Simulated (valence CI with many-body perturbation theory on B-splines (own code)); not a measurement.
Ra82+: key properties

Computed by configuration interaction combined with many-body perturbation theory (CI+MBPT): four valence electrons over a frozen Dirac-Fock core [He], radial functions for each j: 11 s, 11 p, 10 d, 8 f, 5 g, 2 h, with the one-electron correlation potential Σ1 (screened to all orders), the two-electron term Σ2, the three-electron term Σ3, Breit, model QED; selected single and double excitations, second order for the rest, scaled by the run's own slope (own B-spline code, finite nucleus).

No measured spectrum was set against this ion. As an estimate, large intervals hold to a few tenths of a per cent, small ones and those within an open d or f shell to about a per cent. Among the levels kept, up to 1100 cm⁻¹ of a level comes from second order outside the variational space, and about a tenth of that is noise between levels of different J, which matters for small intervals.

Levels are named by their leading jj configuration (3d3/2^4 stands for four electrons in 3d with j = 3/2), which in mixed levels can hold well under half, so a name can repeat and another be missing.

Rates and lifetimes use the calculated energies. Strong lines usually hold to 10 to 20 %, long lifetimes can be off by a factor of two.

(1) What is the ground level?

(2) What is the ionisation energy?

(3) Name the longest-lived excited levels whose lifetime is computed, and their main decay.

(4) Where does the other parity begin?

(5) How well does LS coupling describe the low levels?

(6) Among levels below 22996 eV, which E1 lines absorb most strongly from the ground level?

Results:

(1) (2s^2 2p1/2^2) J=0, composition 68 % 2s2 2p2 3P + 32 % 2s2 2p2 1S.

(2) 27832 eV; NIST lists 27830 ± 170 eV (theoretical).

(3) (2s^2 2p1/2 2p3/2) J=2 at 3225 eV lives 454 ps, mostly by E2 to (2s^2 2p1/2^2) J=0; (2s 2p1/2^2 2p3/2) J=2 at 3615 eV lives 18.7 ps, mostly by E1 to (2s^2 2p1/2 2p3/2) J=1; (2s^2 2p1/2 2p3/2) J=1 at 3208 eV lives 5.18 ps, mostly by M1 to (2s^2 2p1/2^2) J=0.

(4) At (2s 2p1/2^2 2p3/2) J=2, 3615 eV.

(5) Among the lowest 20 levels the leading LS term, summed over configurations, holds 67 % on average. For single configurations the figures are 67 % in LS and 100 % in jj coupling. Terms mix most in the J = 1 level at 3727 eV, where the leading one holds 32 %.

(6) to (2s^2 2p1/2 3d3/2) J=1 at 0.07276 nm, f = 1.01; to (2s 2p1/2^2 2p3/2) J=1 at 0.3326 nm, f = 0.369; to (2s 2p1/2^2 3p1/2) J=1 at 0.07585 nm, f = 0.294.

The calculation behind this took 90 s of wall time on one thread of Arm Neoverse V2. The host was shared with other jobs.
